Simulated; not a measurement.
Harmonic frequencies (cm⁻¹) at PBE0-D4/def2-TZVP from the program: 56, 91, 116, 402, 487, 495, 525, 656, 699, 722, 785, 854, 883, 889, 978, 980, 1381, 1916, 1921, 2138, 2139, 2139, 3057, 3122.

Q: Which molecule is it?
A. `CCC#CF`
B. `[OH][AlH][SiH2][SeH]`
C. `[AlH2][CH2][GeH3]`
D. `[CH3][AlH][GeH3]`

A: C.

Wall-clock times of runs on species here: PBE0-D4/def2-TZVP vibrational analysis (4 runs), 99 s to 3.1 min each. They ran on 2 to 4 threads of Arm Neoverse V1 or Arm Neoverse V2 (where recorded). Some shared hosts; development build.
